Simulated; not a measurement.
1,2-elimination

Start structure (SiH₂SOF₂, closed shell), relaxed at PBE0-D4/def2-TZVP:

Si1  (-0.159, 0.126, 0.472)
S2  (1.599, -0.894, -0.076)
O3  (-1.214, 0.351, -0.732)
H4  (-1.446, -0.402, -1.276)
F5  (0.128, 1.571, 1.031)
F6  (-0.777, -0.729, 1.648)
H7  (1.869, -0.024, -1.065)
(Å)

The step: SiH₂SOF₂ ([OH][Si]([F])([F])[SH]) → SiOF₂ ([O][Si]([F])[F]) + H₂S (still joined by a long Si–S bond); bonds formed: S2–H4; bonds broken: O3–H4; bonds weakened to dative contacts: Si1–S2. Computed with an electronic-structure code (basis: def2-TZVPP and def2-QZVPP); correlated methods freeze the cores. Extrapolation: Hartree–Fock as exp(−7.88 √X), correlation as X^−2.97. Energies below are by CCSD(T) at an estimated basis limit (MP2 extrapolated from triple and quadruple zeta, plus CCSD(T) − MP2 in triple zeta).

(1) What are the electronic barrier and the energy of the step, from the start structure to the end structure? (An estimate is asked for; the value comes from the calculation.)

No T1 diagnostic of these runs exceeds 0.015.

Answers

(1) The calculation gives: Barrier 228.0 kJ/mol; step energy 206.9 kJ/mol (uphill); reverse barrier, their difference, 21.1 kJ/mol. Barrier and step energy count from the start structure, the reverse barrier from the end structure.

The saddle point: One imaginary mode of 591i cm⁻¹.
| pair | start (Å) | saddle (Å) | end (Å) |
| --- | --- | --- | --- |
| S2–H4 | 3.31 | 1.43 | 1.35 |
| Si1–S2 | 2.10 | 2.34 | 2.40 |
| O3–H4 | 0.96 | 1.72 | 3.00 |

Zero-point energy (harmonic, PBE0-D4): ZPE is 80.6 kJ/mol at the start and 69.6 kJ/mol at the saddle, so the barrier goes from 228.0 to 216.8 kJ/mol.

First-order rate constant out of the start structure at 898 K by transition-state theory, with harmonic vibrational free energies alone and no tunnelling: ΔA‡ = 225.6 kJ/mol, so k = (kB T/h) exp(−ΔA‡/kB T) ≈ 10^0 s⁻¹ (an order of magnitude at best: rotation, the number of equivalent paths and anharmonicity are left out).

Labels in which every atom is bracketed show which atoms are joined, not bond orders.

For scale, one of the runs: CCSD(T)/def2-TZVPP, 205 basis functions, launched by `dft run in.yaml --threads 4 --pin off --events-out ev --progress --plain --max-ram 9574MiB`. Hardware: 4 CPU threads of an AMD EPYC, shared host. Wall time 2.5 min; peak host memory 2.7 GiB.
